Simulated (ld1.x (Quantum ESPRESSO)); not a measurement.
## An odd input for ld1.x (Quantum ESPRESSO) 7.5 (tin)

Command:

```bash
ld1.x < Sn.in > Sn.out
```

Input:

```
&input
   title='Sn', zed=50., rel=1, dft='PBE', iswitch=3,
   config='[Kr] 4d10 5s1.75 5p2.25 5d-2',
   nld=3, rlderiv=3.05, eminld=-3.0, emaxld=5.0, deld=0.02
 /
 &inputp
   pseudotype=2, tm=.false., lloc=-1, rcloc=12.0,
   nlcc=.true., rcore=1.00,
   file_pseudopw='Sn.UPF', file_wfcaegen='ae.wfc', file_wfcncgen='nc.wfc', file_beta='beta', file_chi='chi'
 /
3
5S  1  0   1.75   0.00  1.75  1.75  0.0
5P  2  1   2.25   0.00  2.60  2.60  0.0
5D  3  2  -2.00  -0.15  2.80  2.80  0.0
 &test
   configts(1)='5s1.75 5p2.25'
 /
```

Output (end):

```

     Ekin =   12899.007241 Ry,    6449.503621 Ha,  175499.934116 eV
     Encl =  -29873.743885 Ry,  -14936.871943 Ha, -406452.991737 eV
     Eh   =    4949.953239 Ry,    2474.976620 Ha,   67347.544746 eV
     Exc  =    -329.500940 Ry,    -164.750470 Ha,   -4483.088669 eV

     normalization and overlap integrals

     s(1S/1S) =  1.000000  <r> =   0.0291  <r2> =    0.0011  r(max) =   0.0188
     s(2S/2S) =  1.000000  <r> =   0.1255  <r2> =    0.0186  r(max) =   0.1054
     s(2P/2P) =  1.000000  <r> =   0.1096  <r2> =    0.0147  r(max) =   0.0853
     s(3S/3S) =  1.000000  <r> =   0.3393  <r2> =    0.1317  r(max) =   0.3090
     s(3P/3P) =  1.000000  <r> =   0.3377  <r2> =    0.1323  r(max) =   0.3013
     s(4S/4S) =  1.000000  <r> =   0.8186  <r2> =    0.7582  r(max) =   0.7412
     s(4P/4P) =  1.000000  <r> =   0.8858  <r2> =    0.8967  r(max) =   0.7890
     s(3D/3D) =  1.000000  <r> =   0.3146  <r2> =    0.1175  r(max) =   0.2498
     s(4D/4D) =  1.000000  <r> =   1.0981  <r2> =    1.4351  r(max) =   0.8829
     s(5S/5S) =  1.000000  <r> =   2.3877  <r2> =    6.5160  r(max) =   2.0147
     s(5P/5P) =  1.000000  <r> =   3.2197  <r2> =   12.1513  r(max) =   2.5548

     ------------------------ End of All-electron run ------------------------

     --------------------- Generating NC pseudopotential ---------------------

      Generating local potential from pseudized AE potential:
      Matching radius rcloc =  12.0000

      Local pseudo, rcloc=12.037 Estimated cut-off energy=     0.89 Ry

      Computing core charge for nlcc:

       r > 1.00 : true rho core
       r < 1.00 : rho core = a sin(br)/r    a=  28.35  b=   2.41

      Integrated core pseudo-charge :  19.71

      Wfc   5S  rcut= 1.756  Estimated cut-off energy=       39.16 Ry
      This function has    0 nodes for 0 < r <    1.756

 %%%%%%%%%%%%%%%%%%%%%%%%%%%%%%%%%%%%%%%%%%%%%%%%%%%%%%%%%%%%%%%%%%%%%%%%%%%%%%
     Error in routine compute_chi (1):
     phi_in too large before r_c
 %%%%%%%%%%%%%%%%%%%%%%%%%%%%%%%%%%%%%%%%%%%%%%%%%%%%%%%%%%%%%%%%%%%%%%%%%%%%%%

     stopping ...
```

Question: This input was made by a single change from one that runs to its end. What was changed?

Answer: The change: rcloc set to 12.0 bohr. The program stops during the generation: "compute_chi: phi_in too large before r_c".

Timing: of two timed runs behind this (1 unconverged or failed), the shorter lasted 0.14 s of wall time and the longer 2.8 s, on one thread (processor not recorded).
